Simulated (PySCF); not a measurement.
Ga(H)(Cl)(Et) (C₂H₆ClGa), SMILES C[CH2][GaH][Cl]. Heavy atoms are numbered as in [GaH:1]([Cl:3])[CH2:4][CH3:5]. Hydrogens are named by the atom that carries them.

Geometry optimised at ωB97X-D3(BJ)/def2-SVP. The structure was generated by enumeration; whether it is a known compound was not checked. One conformer was computed; it need not be the lowest.

Calculation: PBE/def2-TZVP run with PySCF.

ESP charges are fitted to the potential on shells at 1.4 to 2.0 van der Waals radii. Atomic charges (e), one atom of each kind:

```json
[
 {"atom": "Ga1 (GaH)", "IAO": "0.66", "ESP fit": "0.51", "Mulliken": "0.37", "meta-Löwdin": "[?]"},
 {"atom": "H on Ga1", "IAO": "-0.13", "ESP fit": "-0.17", "Mulliken": "-0.06", "meta-Löwdin": "-0.06"},
 {"atom": "Cl3", "IAO": "-0.31", "ESP fit": "-0.32", "Mulliken": "-0.29", "meta-Löwdin": "[?]"},
 {"atom": "C4 (CH2)", "IAO": "-0.55", "ESP fit": "0.05", "Mulliken": "-0.32", "meta-Löwdin": "-0.41"},
 {"atom": "C5 (CH3)", "IAO": "-0.42", "ESP fit": "-0.18", "Mulliken": "-0.34", "meta-Löwdin": "-0.33"},
 {"atom": "H on C4", "IAO": "0.16", "ESP fit": "-0.01", "Mulliken": "0.13", "meta-Löwdin": "0.13"},
 {"atom": "H on C5", "IAO": "0.14", "ESP fit": "0.04", "Mulliken": "0.12", "meta-Löwdin": "[?]"}
]
```

Problem. Some entries are withheld; supply them. (Estimate from the structure and the level; the computed values follow.)

Solution. 
- Ga1 (GaH), meta-Löwdin: 0.49
- Cl3, meta-Löwdin: -0.29
- H on C5, meta-Löwdin: 0.11
